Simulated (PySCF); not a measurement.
A mixed set of molecules. Computed, not measured: TDDFT CAM-B3LYP/def2-SVPD, vertical, gas phase, core orbitals frozen in the response (PySCF 2.14.0, density-fitted response routines). Geometries: GFN2-xTB; one conformer of each isolated species. Triplets are in the Tamm–Dancoff approximation. Ions are computed without counter-ions or solvent.

**Question.** Rank by computed HOMO energy, lowest first.
A. `CS[Si@](C)(O)S`
B. `FC1=CP1`
C. `c1c2Cc2ccc1`
D. `CCN(C#P)CC`
E. `[SiH3][C@@H]1CC[PH2+]1`
F. `C=[N+](C)C`
G. `Cc1oc(Cl)cp1`
H. `FC[Si@@H](Cl)/C(F)=C/[SiH3]`

**Answer.** F (-16.63 eV), E (-14.67 eV), H (-9.43 eV), B (-8.34 eV), A (-8.22 eV), C (-8.04 eV), G (-7.83 eV), D (-6.89 eV).

```json
{"SMILES": "C=[N+](C)C", "HOMO (eV)": "-16.63", "f (S1)": "0.325", "gap (eV)": "10.48", "α (au)": "40.4", "LUMO (eV)": "-6.14", "S1 mainly": "H→L (98%)"}
{"SMILES": "[SiH3][C@@H]1CC[PH2+]1", "HOMO (eV)": "-14.67", "f (S1)": "0.021", "gap (eV)": "10.24", "α (au)": "75.2", "LUMO (eV)": "-4.44", "S1 mainly": "H→L (97%)"}
{"SMILES": "FC[Si@@H](Cl)/C(F)=C/[SiH3]", "HOMO (eV)": "-9.43", "f (S1)": "0.065", "gap (eV)": "9.21", "α (au)": "104.2", "LUMO (eV)": "-0.22", "S1 mainly": "H-1→L (57%)"}
{"SMILES": "FC1=CP1", "HOMO (eV)": "-8.34", "f (S1)": "0.008", "gap (eV)": "8.84", "α (au)": "46.2", "LUMO (eV)": "0.49", "S1 mainly": "H→L (93%)"}
{"SMILES": "CS[Si@](C)(O)S", "HOMO (eV)": "-8.22", "f (S1)": "0.003", "gap (eV)": "8.93", "α (au)": "95.9", "LUMO (eV)": "0.71", "S1 mainly": "H→L+1 (70%)"}
{"SMILES": "c1ccc2c(c1)C2", "HOMO (eV)": "-8.04", "f (S1)": "0.046", "gap (eV)": "8.74", "α (au)": "75.4", "LUMO (eV)": "0.70", "S1 mainly": "H→L (74%)"}
{"SMILES": "Cc1oc(Cl)cp1", "HOMO (eV)": "-7.83", "f (S1)": "0.141", "gap (eV)": "7.89", "α (au)": "87.3", "LUMO (eV)": "0.06", "S1 mainly": "H→L (95%)"}
{"SMILES": "CCN(C#P)CC", "HOMO (eV)": "-6.89", "f (S1)": "0.000", "gap (eV)": "7.28", "α (au)": "96.4", "LUMO (eV)": "0.39", "S1 mainly": "H→L (98%)"}
```

H and L stand for HOMO and LUMO.

- `C=[N+](C)C`: Löwdin shares by element: HOMO carbon 45%, nitrogen 30% (atoms not listed hold the other 25%); LUMO carbon 44% or more, nitrogen 32%, hydrogen 15% or more.
- `[SiH3][C@@H]1CC[PH2+]1`: Löwdin shares by element: HOMO carbon 45% or more, silicon 21%, phosphorus 6% (atoms not listed hold the other 28%); LUMO phosphorus 40%, carbon 24% or more, hydrogen 11% or more (atoms not listed hold the other 25%).
- `FC[Si@@H](Cl)/C(F)=C/[SiH3]`: Löwdin shares by element: HOMO carbon 64% or more, fluorine 14% or more, silicon 6% or more (atoms not listed hold the other 16%); LUMO carbon 52% or more, silicon 21% (atoms not listed hold the other 26%).
- `FC1=CP1`: Löwdin shares by element: HOMO phosphorus 42%, carbon 38%, hydrogen 13% or more; LUMO phosphorus 44%, carbon 35%, hydrogen 8% or more.
- `CS[Si@](C)(O)S`: Löwdin shares by element: HOMO sulfur 75%, carbon 10% or more, silicon 6%; LUMO sulfur 31%, oxygen 17%, silicon 16% (atoms not listed hold the other 36%).
- `c1ccc2c(c1)C2`: Löwdin shares by element: HOMO carbon 70% or more (atoms not listed hold the other 30%); LUMO carbon 62% or more (atoms not listed hold the other 38%).
- `Cc1oc(Cl)cp1`: Löwdin shares by element: HOMO carbon 43% or more, phosphorus 22%, chlorine 12% (atoms not listed hold the other 23%); LUMO carbon 36% or more, phosphorus 34%, oxygen 14% (atoms not listed hold the other 17%).
- `CCN(C#P)CC`: Löwdin shares by element: HOMO phosphorus 42%, carbon 24% or more, nitrogen 23%; LUMO phosphorus 55%, carbon 32% or more, nitrogen 6%.

Cost: 8 timed runs behind this (TDDFT CAM-B3LYP/def2-SVPD; inputs of 6 to 17 atoms) needed 5.6 s to 2.3 min of wall time each (median 42 s), on one thread of various AMD EPYC, Arm Neoverse and Intel Xeon processors (where recorded). Some hosts were shared, so the times are rough.
